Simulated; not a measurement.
Input (HF/def2-TZVP):

Input:
```yaml
crystal:
  periodic: [false, false, false]
  atoms:
    - {symbol: Pb, position_ang: [0.13000773, 0.11681250, 0.36359047]}
    - {symbol: F, position_ang: [0.92457549, 1.43740443, -1.00083118]}
    - {symbol: Cl, position_ang: [-1.11657722, -1.32442733, -1.22393751]}
basis:
  gaussian:
    orbitals: def2-TZVP
hamiltonian:
  xc: {name: HF}
relax: {f_tol: 0.003, max_steps: 100}
```

Output:

```
Functional definition: HF
integrals: 0.06 GiB planned
984 factors; integrals over basis functions are off by at most 2.8e-4 eV
mean field: 0.33 GiB planned
mean field evaluation 1: about -20430.7308 eV, gradient 3.8e1 eV
mean field evaluation 2: about -20430.7436 eV, gradient 3.8e1 eV
mean field evaluation 4: about -20433.5842 eV, gradient 2.4e0 eV
mean field evaluation 8: about -20433.6205 eV, gradient 1.1e-1 eV
mean field -20433.62062518 eV, -750.9217075699 hartree, gradient 3.4e-5 eV, S^2 0.000000; 0 other end points of the search recorded, 0 dependent functions left out
the calculation of the forces begins
reference -20433.62062518 eV, -750.9217075699 hartree; 24, 24 occupied and 94, 94 virtual orbitals, 984 factors
relax step   1: F+E_penalty+E_count = -20433.62062518 eV  Δ(F+E_penalty+E_count) = +0.000e0 eV  max|allowed force component| = 5.497e-1 eV/Å  Δτ_max = 0.0000 Å  (38 SCF iters, accepted)
these checks for a lower state are left out or cut short: starts, cluster_reference, orbital_swaps, neighbouring_geometries, increment
integrals: 0.06 GiB planned
984 factors; integrals over basis functions are off by at most 2.5e-4 eV
mean field: 0.33 GiB planned
mean field evaluation 16: about -20433.6379 eV, gradient 4.6e-1 eV
mean field -20433.63825673 eV, -750.9223555173 hartree, gradient 6.2e-5 eV, S^2 0.000000; 0 other end points of the search recorded, 0 dependent functions left out
the calculation of the forces begins
reference -20433.63825673 eV, -750.9223555173 hartree; 24, 24 occupied and 94, 94 virtual orbitals, 984 factors
relax step   2: F+E_penalty+E_count = -20433.63825673 eV  Δ(F+E_penalty+E_count) = -1.763e-2 eV  max|allowed force component| = 1.377e-1 eV/Å  Δτ_max = 0.0568 Å  (38 SCF iters, accepted)
these checks for a lower state are left out or cut short: starts, cluster_reference, orbital_swaps, neighbouring_geometries, increment
integrals: 0.06 GiB planned
984 factors; integrals over basis functions are off by at most 2.5e-4 eV
mean field: 0.33 GiB planned
mean field -20433.63923321 eV, -750.9223914024 hartree, gradient 6.5e-5 eV, S^2 0.000000; 0 other end points of the search recorded, 0 dependent functions left out
the calculation of the forces begins
reference -20433.63923321 eV, -750.9223914024 hartree; 24, 24 occupied and 94, 94 virtual orbitals, 984 factors
relax step   3: F+E_penalty+E_count = -20433.63923321 eV  Δ(F+E_penalty+E_count) = -9.765e-4 eV  max|allowed force component| = 7.077e-3 eV/Å  Δτ_max = 0.0099 Å  (39 SCF iters, accepted)
these checks for a lower state are left out or cut short: starts, cluster_reference, orbital_swaps, neighbouring_geometries, increment
integrals: 0.06 GiB planned
984 factors; integrals over basis functions are off by at most 2.5e-4 eV
mean field: 0.33 GiB planned
mean field evaluation 32: about -20433.6392 eV, gradient 3.0e-5 eV
mean field -20433.63923679 eV, -750.9223915341 hartree, gradient 1.3e-5 eV, S^2 0.000000; 0 other end points of the search recorded, 0 dependent functions left out
the calculation of the forces begins
reference -20433.63923679 eV, -750.9223915341 hartree; 24, 24 occupied and 94, 94 virtual orbitals, 984 factors
relax step   4: F+E_penalty+E_count = -20433.63923679 eV  Δ(F+E_penalty+E_count) = -3.582e-6 eV  max|allowed force component| = 3.216e-3 eV/Å  Δτ_max = 0.0016 Å  (30 SCF iters, accepted)
these checks for a lower state are left out or cut short: starts, cluster_reference, orbital_swaps, neighbouring_geometries, increment
integrals: 0.06 GiB planned
984 factors; integrals over basis functions are off by at most 2.5e-4 eV
mean field: 0.33 GiB planned
mean field -20433.63923807 eV, -750.9223915809 hartree, gradient 9.0e-6 eV, S^2 0.000000; 0 other end points of the search recorded, 0 dependent functions left out
the calculation of the forces begins
reference -20433.63923807 eV, -750.9223915809 hartree; 24, 24 occupied and 94, 94 virtual orbitals, 984 factors
relax step   5: F+E_penalty+E_count = -20433.63923807 eV  Δ(F+E_penalty+E_count) = -1.273e-6 eV  max|allowed force component| = 8.047e-5 eV/Å  Δτ_max = 0.0006 Å  (29 SCF iters, accepted)
integrals: 0.06 GiB planned
984 factors; integrals over basis functions are off by at most 2.5e-4 eV
mean field: 0.33 GiB planned
mean field -20433.63923807 eV, -750.9223915809 hartree, gradient 9.0e-6 eV, S^2 0.000000; 1 other end points of the search recorded, 0 dependent functions left out
the calculation of the forces begins
reference -20433.63923807 eV, -750.9223915809 hartree; 24, 24 occupied and 94, 94 virtual orbitals, 984 factors
Total energy: -20433.63923807 eV, -750.9223915809 hartree
Atom 0 at     0.136776     0.125395     0.367731 Å, force     0.000054     0.000080    -0.000035 eV/Å
Atom 1 at     0.895838     1.398013    -1.000970 Å, force    -0.000045    -0.000072     0.000060 eV/Å
Atom 2 at    -1.094608    -1.293618    -1.227939 Å, force    -0.000009    -0.000008    -0.000025 eV/Å
Dipole moment:     0.126548    -0.010546     1.088471 e Å
```
